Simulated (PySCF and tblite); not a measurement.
Values are calculated unless marked as measured or tabulated.
Dynamics report: rotation

System: C₅H₅F₂N₂ (charge -1), numbered as in [CH3:1][c:2]1[n-:3][n:4][cH:5][c:6]1[CH:7]([F:8])[F:9].

Motion: rotation about the C6–C7 bond (torsion C2–C6–C7–F8 from -121° to 59°, rising). Geometries: GFN2-xTB; energies: CAM-B3LYP/pcSseg-1 + D3(BJ); zero-point and thermal terms from GFN2-xTB harmonic modes (soft modes blended into free rotors). Rate constants are transition-state-theory values, counting equivalent paths, without tunnelling. Programs: tblite and PySCF.

```json
{"point": "start", "symmetry": "Cs", "E(GFN2) kcal/mol": "0.0", "E(DFT) kcal/mol": "0.0", "ZPE change kcal/mol": "0.00", "lowest mode cm⁻¹": "31"}
{"point": "saddle", "symmetry": "C1", "E(GFN2) kcal/mol": "2.4", "E(DFT) kcal/mol": "1.7", "ZPE change kcal/mol": "-0.07", "lowest mode cm⁻¹": "42i"}
{"point": "end", "symmetry": "Cs", "E(GFN2) kcal/mol": "-0.2", "E(DFT) kcal/mol": "-1.0", "ZPE change kcal/mol": "-0.05", "lowest mode cm⁻¹": "44"}
```

* Electronic barrier: 1.7 kcal/mol
* Barrier with zero-point energy: 1.6 kcal/mol
* ΔH‡ (298 K): 1.1 kcal/mol
* ΔS‡ (298 K, symmetry apart): -4.2 cal/(mol K)
* Paths: 2 equivalent paths
* End point: a different minimum
* Mean lifetime of the start against this motion at 298 K: 4.3 ps
* Cost: 78 s on 1 thread of Arm Neoverse V2, shared host (rough), peak memory 0.9 GiB, launched as `OMP_NUM_THREADS=1 python ens_run.py task.json out`

```json
{"T/K": "150", "ΔG‡ kcal/mol": "1.9", "k s⁻¹": "1×10¹⁰", "ΔG kcal/mol": "-1.0", "k back s⁻¹": "3.2×10⁸"}
{"T/K": "200", "ΔG‡ kcal/mol": "2.1", "k s⁻¹": "4.7×10¹⁰", "ΔG kcal/mol": "-1.0", "k back s⁻¹": "3.7×10⁹"}
{"T/K": "250", "ΔG‡ kcal/mol": "2.2", "k s⁻¹": "1.2×10¹¹", "ΔG kcal/mol": "-1.0", "k back s⁻¹": "1.6×10¹⁰"}
{"T/K": "298", "ΔG‡ kcal/mol": "2.4", "k s⁻¹": "2.3×10¹¹", "ΔG kcal/mol": "-1.0", "k back s⁻¹": "4.5×10¹⁰"}
{"T/K": "350", "ΔG‡ kcal/mol": "2.5", "k s⁻¹": "3.8×10¹¹", "ΔG kcal/mol": "-0.9", "k back s⁻¹": "9.7×10¹⁰"}
{"T/K": "400", "ΔG‡ kcal/mol": "2.7", "k s⁻¹": "5.5×10¹¹", "ΔG kcal/mol": "-0.9", "k back s⁻¹": "1.7×10¹¹"}
{"T/K": "500", "ΔG‡ kcal/mol": "3.1", "k s⁻¹": "9.4×10¹¹", "ΔG kcal/mol": "-0.9", "k back s⁻¹": "3.9×10¹¹"}
```

ΔG and ΔG‡ leave out symmetry numbers and mirror images; rates count paths: 2 out, 2 back.

The barrier is low, and the GFN2-xTB saddle may lie off the DFT one, so take it as rough. The ion is treated without a counter-ion.
